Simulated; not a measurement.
Reactions of CH₄ClInSe, SMILES `C[Se][InH][Cl]`.

Calculated with an electronic-structure code (gas phase, PBE0-D4/def2-TZVP geometries, no zero-point term in ΔE). CCSD(T)/CBS is the MP2 limit (def2-TZVPP, def2-QZVPP) plus CCSD(T) − MP2 in def2-TZVPP, frozen cores. This one scheme is used for every species. Functionals use def2-TZVPP. B3LYP here is the variant with VWN-RPA as its local correlation; programs differ in this. Elements past krypton have def2 core potentials. For Ga, In, Se outer-core shells are correlated without core-valence functions, which leaves a few kJ/mol of doubt a bond. Scalar relativity is left out up to krypton. Each species was taken in one conformer, which may not be the lowest.

```csv
reaction,PBE-D4 (kJ/mol),ωB97M-V (kJ/mol),B3LYP-D4 (kJ/mol),CCSD(T)/CBS(def2) (kJ/mol)
`C[Se][InH][Cl]` + `C=N` → `C[Se]C=N` + `[Cl][InH2]`,116,126,126,137
`C[Se][InH][Cl]` + `CCO` → `CC[O][InH][Cl]` + `C[SeH]`,81,79,79,79
`C[Se][InH][Cl]` + `[NH2][Ga]([SH])[Cl]` → `C[NH][Ga]([SH])[Cl]` + `[Cl][InH][SeH]`,35,35,34,37
`C[Se][InH][Cl]` + `[InH3]` → `C[Se][InH2]` + `[Cl][InH2]`,-6,-5,-4,-5
`C[Se][InH][Cl]` + `OC1=NC1` → `COC1=NC1` + `[Cl][InH][SeH]`,35,30,30,34
`C[Se][InH][Cl]` + `CCNC` → `CC[N](C)[InH][Cl]` + `C[SeH]`,101,101,102,95
`C[Se][InH][Cl]` + `O[SiH2]F` → `C[Se][SiH](O)F` + `[Cl][InH2]`,39,39,45,50
```

Largest T1 diagnostic: 0.015, for `CC[O][InH][Cl]`.

Wall-clock times of runs on species here (4 to 15 atoms): PBE-D4/def2-TZVPP single point (18 runs), 0.7 to 14 s each on 2 to 4 threads, plus one NVIDIA H100 GPU for one of the runs; PBE0-D4/def2-TZVP vibrational analysis (16 runs), 5.5 s to 7.5 min each on 2 to 4 threads. They ran on various AMD EPYC, Arm Neoverse and Intel Xeon processors (where recorded). Some hosts and some GPUs were shared with other jobs. The program was a development build.
